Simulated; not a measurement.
Spin states of SnH3 ([SnH3]). Each multiplicity (2, 4) was relaxed separately, from its own PBE0/def2-TZVP with def2 ECPs geometry; that of the doublet:

```xyz
4

Sn     0.3842     0.0721    -0.1661
H      0.5583    -0.4539     1.4567
H     -0.5311     1.5215    -0.2082
H     -0.4113    -1.1397    -1.0823
```

Charge 0. Energies are electronic, without zero-point terms. Only these multiplicities were tried. The multiplicity alone is fixed; the spatial state is the one that the search reached.

Results with frozen-core CCSD(T)/def2-TZVP with def2 ECPs (unrestricted):

| state | ΔE (kcal/mol) | <S²> of the reference | point group | bonding | Hessian |
|---|---|---|---|---|---|
| doublet | 0.0 | 0.75 | C3v | same bonds, pyramidal, angles summing to 330° | minimum |
| quartet | 76.6 | 3.76 | C2v | separated H2Sn + H (closest contact H···H 4.3 Å), [H].[SnH2] | shallow minimum of a very loose contact (lowest mode 21 cm⁻¹) |

- doublet: distances Sn1–H2 1.705 Å, Sn1–H3 1.705 Å, Sn1–H4 1.705 Å; angles at Sn1 110, 110, 110°.
- quartet: distances Sn1–H2 1.705 Å, Sn1–H4 1.705 Å; angles at Sn1 119°.

Frozen orbitals beyond the core potentials: 4. Spin–orbit coupling is left out, which matters for heavy atoms.
quartet: Which piece holds the spin is not read from the run.
quartet: Distances between the pieces and their soft modes are only loosely converged.
